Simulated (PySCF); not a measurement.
The aim was a calculation of C3HF6 (SMILES FC(F)(F)[CH]C(F)(F)F), doublet, geometry from GFN2-xTB with MP2/STO-3G (PySCF).

Here is a job for PySCF.
```python
from pyscf import gto, scf, mp

mol = gto.Mole()
mol.atom = '''
    F     1.774605   -0.135742   -1.126568
    C     1.291121    0.065209    0.115550
    F     2.266916   -0.278733    0.961122
    F     1.093937    1.378715    0.241571
    C     0.062044   -0.733783    0.363848
    C    -1.277949   -0.227496   -0.034558
    F    -1.259258    0.441479   -1.189688
    F    -1.791053    0.610032    0.888090
    F    -2.151358   -1.229863   -0.164238
    H     0.144610   -1.696563    0.838352
'''
mol.basis = 'sto-3g'
mol.charge = 0
mol.spin = 1
mol.verbose = 4
mol.build()

mf = scf.UHF(mol)
mf.max_cycle = 2
mf.kernel()

pt = mp.MP2(mf)
pt.kernel()
print('E(MP2) = %.10f' % pt.e_tot)
mf.analyze()
```

The end of the log (long lists left out):

```
spin_pop of  5 C 2px      -0.01074
spin_pop of  5 C 2py      -0.00229
spin_pop of  5 C 2pz      -0.00090
spin_pop of  6 F 1s        0.00000
spin_pop of  6 F 2s        0.00037
spin_pop of  6 F 2px       0.00092
spin_pop of  6 F 2py       0.00838
spin_pop of  6 F 2pz       0.00137
spin_pop of  7 F 1s        0.00000
spin_pop of  7 F 2s        0.00087
spin_pop of  7 F 2px       0.01842
spin_pop of  7 F 2py       0.01237
spin_pop of  7 F 2pz      -0.00067
spin_pop of  8 F 1s       -0.00000
spin_pop of  8 F 2s        0.00018
spin_pop of  8 F 2px       0.00444
spin_pop of  8 F 2py      -0.00080
spin_pop of  8 F 2pz       0.00073
spin_pop of  9 H 1s       -0.02187
 ** Mulliken Spin Density (per atom)  **
spin density of  0 F =      0.03149
spin density of  1 C =     -0.01900
spin density of  2 F =      0.00546
spin density of  3 F =      0.00967
spin density of  4 C =      0.96663
spin density of  5 C =     -0.01896
spin density of  6 F =      0.01103
spin density of  7 F =      0.03099
spin density of  8 F =      0.00456
spin density of  9 H =     -0.02187
 ** Mulliken pop alpha/beta on meta-lowdin orthogonal AOs **
 ** Mulliken pop       alpha | beta **
In total            37.00000 | 36.00000
 ** Mulliken atomic charges   ( Nelec_alpha | Nelec_beta ) **
charge of  0F =     -0.07390  (     4.55270      4.52120 )
charge of  1C =      0.22009  (     2.88045      2.89945 )
charge of  2F =     -0.07333  (     4.53940      4.53394 )
charge of  3F =     -0.07115  (     4.54041      4.53074 )
charge of  4C =     -0.12204  (     3.54434      2.57770 )
charge of  5C =      0.22010  (     2.88047      2.89943 )
charge of  6F =     -0.07140  (     4.54121      4.53018 )
charge of  7F =     -0.07370  (     4.55234      4.52136 )
charge of  8F =     -0.07321  (     4.53888      4.53432 )
charge of  9H =      0.11853  (     0.42980      0.45167 )
Dipole moment(X, Y, Z, Debye):  0.10208, -1.22541,  0.60710
```

Q: Diagnose this run.

A: The correlated step ran on an unconverged SCF. With `mf.max_cycle = 2` the SCF stops after two cycles, short of convergence, and MP2 runs on those orbitals anyway. Mend: converge the SCF first.
```diff
 mf = scf.UHF(mol)
-mf.max_cycle = 2
 mf.kernel()
```
In the mended run the SCF converges in 11 cycles to -700.99276 Eh, and the MP2 total energy is -701.21057 Eh.
